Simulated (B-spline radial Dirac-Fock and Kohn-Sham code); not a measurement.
Elastic scattering of 69.4 eV electrons by the free hassium atom

Calculated with a radial finite-basis atomic code, using relativistic (Dirac) partial waves in the static field of the Dirac-Fock atom with Furness-McCarthy exchange, without polarisation or absorption potentials. Below a few hundred eV the neglected polarisation potential matters, most of all at small angles.

| θ (°) | dσ/dΩ (a₀²/sr) | Sherman function |
| --- | --- | --- |
| 5 | 99.8 | 0.005 |
| 10 | 80.7 | 0.012 |
| 15 | 57.3 | 0.023 |
| 20 | 36.3 | 0.041 |
| 25 | 20.9 | 0.073 |
| 30 | 11.4 | 0.123 |
| 35 | 6.38 | 0.184 |
| 40 | 4.03 | 0.221 |
| 45 | 2.99 | 0.198 |
| 50 | 2.39 | 0.131 |
| 55 | 1.84 | 0.045 |
| 60 | 1.26 | -0.072 |
| 65 | 0.756 | -0.275 |
| 70 | 0.429 | -0.641 |
| 75 | 0.332 | -0.921 |
| 80 | 0.425 | -0.733 |
| 85 | 0.605 | -0.498 |
| 90 | 0.758 | -0.374 |
| 95 | 0.809 | -0.324 |
| 100 | 0.740 | -0.323 |
| 105 | 0.590 | -0.365 |
| 110 | 0.420 | -0.450 |
| 115 | 0.283 | -0.566 |
| 120 | 0.200 | -0.649 |
| 125 | 0.158 | -0.623 |
| 130 | 0.125 | -0.534 |
| 135 | 0.0815 | -0.457 |
| 140 | 0.0337 | -0.328 |
| 145 | 0.0209 | 0.481 |
| 150 | 0.0975 | 0.258 |
| 155 | 0.306 | 0.110 |
| 160 | 0.648 | 0.055 |
| 165 | 1.08 | 0.030 |
| 170 | 1.50 | 0.016 |
| 175 | 1.81 | 0.007 |

The total elastic cross section is 47.0 a₀², the first transport cross section 8.59 a₀² and the second, weighted with (3/2) sin²θ, 14.9 a₀². The mean deflection is ⟨1 − cos θ⟩ = 0.183, and 5.5 % of the collisions scatter beyond 90°.

On this grid of angles the cross section has minima near 75°, 145°, from interference among the few low partial waves with large phase shifts.
